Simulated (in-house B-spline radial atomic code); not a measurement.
Whole-atom quantities along the 8-electron series, configuration 1s2 2s2 2p1/2(2) 2p3/2(2). Breit and QED terms are first order and not part of the total energy; the density at the nucleus is averaged over the nuclear charge. Computed with a radial B-spline atomic code at the basis-set limit: Dirac-Hartree-Fock, jj configuration that fills j = l - 1/2 first, finite nuclei.

```csv
ion,Z,E/Z² (Eh),Σ<r²> (bohr²),n(0)/Z³ (bohr⁻³),Lamb diamagnetic shielding (ppm),repulsion over attraction,Breit energy (eV),self-energy (eV),vacuum polarisation (eV)
Au71+,79,-1.8384,0.03003,3.8215,5808.06,0.019039,374.63,462.58,-92.253
Hg72+,80,-1.8443,0.029084,3.9779,5918.32,0.018766,390.78,485.76,-98.336
Tl73+,81,-1.8503,0.028175,4.1479,6030.62,0.018499,407.47,509.94,-104.8
Pb74+,82,?,?,?,?,?,?,?,?
Bi75+,83,?,?,?,?,?,?,?,?
Po76+,84,-1.8691,0.025646,4.6966,6380.27,0.017731,460.91,588.9,-126.66
At77+,85,-1.8756,0.024864,4.9217,6501.59,0.017484,479.92,617.5,-134.91
Rn78+,86,-1.8821,0.02411,5.0832,6624.79,0.017243,499.51,647.32,-143.51
Fr79+,87,?,?,?,?,?,?,?,?
Ra80+,88,-1.8958,0.022682,5.558,6879.97,0.016772,540.69,710.89,-162.61
Ac81+,89,-1.9028,0.022004,5.8519,7012.06,0.016542,562.32,744.77,-173.17
Th82+,90,-1.9099,0.02135,6.0708,7146.3,0.016318,584.59,780.14,-184.15
Pa83+,91,-1.9173,0.020718,6.4209,7284.71,0.016095,607.67,817.08,-196.14
U84+,92,-1.9247,0.020108,6.6379,7424.93,0.015878,631.4,855.67,-208.48
Np85+,93,-1.9324,0.019516,7.0505,7570.3,0.015662,656.04,896.03,-222.12
Pu86+,94,-1.9401,0.018945,7.2968,7717.37,0.015452,681.34,938.25,-236.07
Am87+,95,-1.9481,0.018392,7.6635,7869.19,0.015244,707.56,982.37,-251.24
```

Q: Fill in the row of Pb74+.

A: E/Z² (Eh): -1.8565; Σ<r²> (bohr²): 0.0273; n(0)/Z³ (bohr⁻³): 4.3225; Lamb diamagnetic shielding (ppm): 6144.98; repulsion over attraction: 0.018238; Breit energy (eV): 424.71; self-energy (eV): 535.16; vacuum polarisation (eV): -111.66.

Q: Fill in the row of Bi75+.

A: E/Z² (Eh): -1.8627; Σ<r²> (bohr²): 0.026457; n(0)/Z³ (bohr⁻³): 4.5086; Lamb diamagnetic shielding (ppm): 6261.52; repulsion over attraction: 0.017982; Breit energy (eV): 442.52; self-energy (eV): 561.46; vacuum polarisation (eV): -118.94.

Q: Fill in the row of Fr79+.

A: E/Z² (Eh): -1.8889; Σ<r²> (bohr²): 0.023383; n(0)/Z³ (bohr⁻³): 5.3191; Lamb diamagnetic shielding (ppm): 6751.07; repulsion over attraction: 0.017005; Breit energy (eV): 519.77; self-energy (eV): 678.42; vacuum polarisation (eV): -152.78.

Q: With what power of Z does the column «vacuum polarisation (eV)» change over this range?

A: A fit of the logarithm of its size against log Z from Z = 79 to 95 has slope 5.43.

Run times: 17 timed runs behind this took 0.12 to 0.41 s of wall time each (median 0.18 s), on one thread (processor not recorded).
